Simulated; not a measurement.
The francium ion Fr62+, 25 electrons, occupied as [Ar] 3d7. Method: non-relativistic Kohn-Sham, LDA (Slater exchange, Perdew-Wang correlation), spin-unpolarised, spherical densities, point nucleus; relativity is left out, which matters for an element this heavy; computed with a radial shooting solver on a logarithmic mesh with Libxc functionals.

Unscreened Slater integrals over Kohn-Sham orbitals (hartree).

\begin{tabular}{lr}
integral & value \\ \hline
F0(3d,3d) & 6.3177 \\
F2(3d,3d) & 3.2781 \\
F4(3d,3d) & 2.1234 \\
F0(3d,3p) & 5.7480 \\
F2(3d,3p) & 2.7414 \\
G1(3d,3p) & 2.8128 \\
G3(3d,3p) & 1.9115 \\
F0(3d,3s) & 5.5427 \\
G2(3d,3s) & 1.9782 \\
F0(3d,2p) & 7.9554 \\
F2(3d,2p) & 2.5254 \\
G1(3d,2p) & 2.4135 \\
G3(3d,2p) & 1.3979 \\
F0(3p,3p) & 5.4162 \\
F2(3p,3p) & 2.7308 \\
F0(3p,3s) & 5.2469 \\
G1(3p,3s) & 3.3388 \\
F0(3p,2p) & 7.1468 \\
F2(3p,2p) & 1.8341 \\
G0(3p,2p) & 0.71125 \\
G2(3p,2p) & 0.79309 \\
F0(3s,3s) & 5.1105 \\
F0(3s,2p) & 6.7051 \\
G1(3s,2p) & 0.68523 \\
F0(2p,2p) & 14.849 \\
F2(2p,2p) & 7.1276 \\
\end{tabular}

Derived for the open shells (J is the average intra-shell exchange parameter used in DFT+U). 3d: Racah B = F2/49 - 5 F4/441 = 0.04282 hartree, C = 35 F4/441 = 0.1685 hartree, C/B = 3.94, F4/F2 = 0.648, J = (F2 + F4)/14 = 0.3858 hartree.

Cost: the run behind this needed 0.08 s (wall time) on one thread (processor not recorded).
